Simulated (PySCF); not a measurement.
Someone meant to run CCSD/STO-3G (PySCF) on C5H11Si, doublet, geometry from GFN2-xTB.

PySCF was given this input:
```python
from pyscf import gto, scf, cc

mol = gto.M(
    atom='''
C    -0.90953015   -1.02478780    3.66580104
Si   -0.58532470   -0.37341141    0.24890027
C    -1.73584251   -3.18544884   -1.69307372
C    -2.38792821    2.61743673   -0.63940255
C     2.90492247    0.07565624   -0.52333690
C     4.00530451    2.26235774   -1.01979533
H    -1.05274724    0.45235676    5.05543490
H    -0.83654693   -2.90377011    4.43877070
H    -0.72440045   -4.89314452   -1.17518662
H    -1.45400335   -2.88252330   -3.70324330
H    -3.73432670   -3.53275030   -1.38846064
H    -4.41054161    2.36149476   -0.41268754
H    -1.82681045    4.19046823    0.55071066
H    -2.04079423    3.15123107   -2.58996584
H     4.05625895   -1.61751136   -0.51708708
H     5.99610744    2.42008687   -1.44472040
H     2.96079379    4.01053728   -1.03932342
''',
    basis='sto-3g',
    spin=1,
    verbose=4,
)

mf = scf.UHF(mol)
mf.kernel()

mycc = cc.CCSD(mf)
mycc.kernel()
print('E(CCSD) = %.10f' % mycc.e_tot)
```

What the program printed (banner, timings and long lists left out):

```
cycle = 9  E_corr(UCCSD) = -1.20234187990937  dE = -0.00440244861  norm(t1,t2) = 0.0257044
cycle = 10  E_corr(UCCSD) = -1.20492214360234  dE = -0.00258026369  norm(t1,t2) = 0.0221643
cycle = 11  E_corr(UCCSD) = -1.20874366432414  dE = -0.00382152072  norm(t1,t2) = 0.0183765
cycle = 12  E_corr(UCCSD) = -1.21091970146633  dE = -0.00217603714  norm(t1,t2) = 0.0146872
cycle = 13  E_corr(UCCSD) = -1.21083708658612  dE = 8.26148802e-05  norm(t1,t2) = 0.0114343
cycle = 14  E_corr(UCCSD) = -1.21104978022302  dE = -0.000212693637  norm(t1,t2) = 0.0104453
cycle = 15  E_corr(UCCSD) = -1.21119694438475  dE = -0.000147164162  norm(t1,t2) = 0.00981436
cycle = 16  E_corr(UCCSD) = -1.21144130156988  dE = -0.000244357185  norm(t1,t2) = 0.00933779
cycle = 17  E_corr(UCCSD) = -1.2119536974837  dE = -0.000512395914  norm(t1,t2) = 0.00877861
cycle = 18  E_corr(UCCSD) = -1.21259457968559  dE = -0.000640882202  norm(t1,t2) = 0.00808662
cycle = 19  E_corr(UCCSD) = -1.21308302910542  dE = -0.00048844942  norm(t1,t2) = 0.00756758
cycle = 20  E_corr(UCCSD) = -1.21359805799119  dE = -0.000515028886  norm(t1,t2) = 0.0073309
cycle = 21  E_corr(UCCSD) = -1.21406787140328  dE = -0.000469813412  norm(t1,t2) = 0.00714562
cycle = 22  E_corr(UCCSD) = -1.21442617513852  dE = -0.000358303735  norm(t1,t2) = 0.00687198
cycle = 23  E_corr(UCCSD) = -1.21484168530217  dE = -0.000415510164  norm(t1,t2) = 0.00665955
cycle = 24  E_corr(UCCSD) = -1.2154607804187  dE = -0.000619095117  norm(t1,t2) = 0.00646496
cycle = 25  E_corr(UCCSD) = -1.21593917846644  dE = -0.000478398048  norm(t1,t2) = 0.00623381
cycle = 26  E_corr(UCCSD) = -1.21620831346213  dE = -0.000269134996  norm(t1,t2) = 0.00610303
cycle = 27  E_corr(UCCSD) = -1.21636598932524  dE = -0.000157675863  norm(t1,t2) = 0.00606012
cycle = 28  E_corr(UCCSD) = -1.2164353739255  dE = -6.93846003e-05  norm(t1,t2) = 0.00604937
cycle = 29  E_corr(UCCSD) = -1.2164626291435  dE = -2.7255218e-05  norm(t1,t2) = 0.00604914
cycle = 30  E_corr(UCCSD) = -1.21645520651519  dE = 7.42262832e-06  norm(t1,t2) = 0.00604866
cycle = 31  E_corr(UCCSD) = -1.21645677846066  dE = -1.57194547e-06  norm(t1,t2) = 0.00604896
cycle = 32  E_corr(UCCSD) = -1.21642120333117  dE = 3.55751295e-05  norm(t1,t2) = 0.00604916
cycle = 33  E_corr(UCCSD) = -1.21641647297274  dE = 4.73035842e-06  norm(t1,t2) = 0.00604165
cycle = 34  E_corr(UCCSD) = -1.21647598674957  dE = -5.95137768e-05  norm(t1,t2) = 0.00603726
cycle = 35  E_corr(UCCSD) = -1.2164984955768  dE = -2.25088272e-05  norm(t1,t2) = 0.00603957
cycle = 36  E_corr(UCCSD) = -1.21647320677678  dE = 2.52888e-05  norm(t1,t2) = 0.00603947
cycle = 37  E_corr(UCCSD) = -1.21645373094199  dE = 1.94758348e-05  norm(t1,t2) = 0.00603878
cycle = 38  E_corr(UCCSD) = -1.21643818296961  dE = 1.55479724e-05  norm(t1,t2) = 0.00603672
cycle = 39  E_corr(UCCSD) = -1.2164441770332  dE = -5.99406359e-06  norm(t1,t2) = 0.00603662
cycle = 40  E_corr(UCCSD) = -1.21645618004778  dE = -1.20030146e-05  norm(t1,t2) = 0.00603784
cycle = 41  E_corr(UCCSD) = -1.21649982343124  dE = -4.36433835e-05  norm(t1,t2) = 0.00603605
cycle = 42  E_corr(UCCSD) = -1.21658234525854  dE = -8.25218273e-05  norm(t1,t2) = 0.00602928
cycle = 43  E_corr(UCCSD) = -1.21668948603488  dE = -0.000107140776  norm(t1,t2) = 0.00602641
cycle = 44  E_corr(UCCSD) = -1.21670747980985  dE = -1.7993775e-05  norm(t1,t2) = 0.00602562
cycle = 45  E_corr(UCCSD) = -1.21672079731299  dE = -1.33175031e-05  norm(t1,t2) = 0.00602448
cycle = 46  E_corr(UCCSD) = -1.21675857381825  dE = -3.77765053e-05  norm(t1,t2) = 0.00602466
cycle = 47  E_corr(UCCSD) = -1.21675596760287  dE = 2.60621538e-06  norm(t1,t2) = 0.00602637
cycle = 48  E_corr(UCCSD) = -1.21678287257964  dE = -2.69049768e-05  norm(t1,t2) = 0.00602962
cycle = 49  E_corr(UCCSD) = -1.21689981410445  dE = -0.000116941525  norm(t1,t2) = 0.00602572
cycle = 50  E_corr(UCCSD) = -1.2169586881466  dE = -5.88740421e-05  norm(t1,t2) = 0.0060203
UCCSD not converged
E(UCCSD) = -476.925852558051  E_corr = -1.216958688146601
E(CCSD) = -476.9258525581
```

Question: Why isn't this the intended calculation, and what should change?

Answer: Coordinates in bohr were typed where the program reads ångström. The run doesn't converge: `UCCSD not converged`. Mend: convert the coordinates to ångström or declare the unit.
```diff
     atom='''
-C    -0.90953015   -1.02478780    3.66580104
-Si   -0.58532470   -0.37341141    0.24890027
-C    -1.73584251   -3.18544884   -1.69307372
-C    -2.38792821    2.61743673   -0.63940255
-C     2.90492247    0.07565624   -0.52333690
-C     4.00530451    2.26235774   -1.01979533
-H    -1.05274724    0.45235676    5.05543490
-H    -0.83654693   -2.90377011    4.43877070
-H    -0.72440045   -4.89314452   -1.17518662
-H    -1.45400335   -2.88252330   -3.70324330
-H    -3.73432670   -3.53275030   -1.38846064
-H    -4.41054161    2.36149476   -0.41268754
-H    -1.82681045    4.19046823    0.55071066
-H    -2.04079423    3.15123107   -2.58996584
-H     4.05625895   -1.61751136   -0.51708708
-H     5.99610744    2.42008687   -1.44472040
-H     2.96079379    4.01053728   -1.03932342
+C    -0.48130263   -0.54229435    1.93985837
+Si   -0.30974049   -0.19760081    0.13171235
+C    -0.91856830   -1.68566693   -0.89593603
+C    -1.26363719    1.38508787   -0.33835726
+C     1.53721877    0.04003556   -0.27693796
+C     2.11951587    1.19718816   -0.53965245
+H    -0.55708985    0.23937689    2.67522094
+H    -0.44268157   -1.53660897    2.34889630
+H    -0.38333621   -2.58934057   -0.62188198
+H    -0.76942544   -1.52536564   -1.95967196
+H    -1.97612059   -1.86945095   -0.73474173
+H    -2.33395811    1.24964921   -0.21838484
+H    -0.96670646    2.21750029    0.29142353
+H    -1.07994180    1.66755967   -1.37055090
+H     2.14647980   -0.85595015   -0.27363070
+H     3.17300341    1.28065482   -0.76451311
+H     1.56678460    2.12228493   -0.54998627
 ''',
```
The mended run converges to -479.39501 Eh.
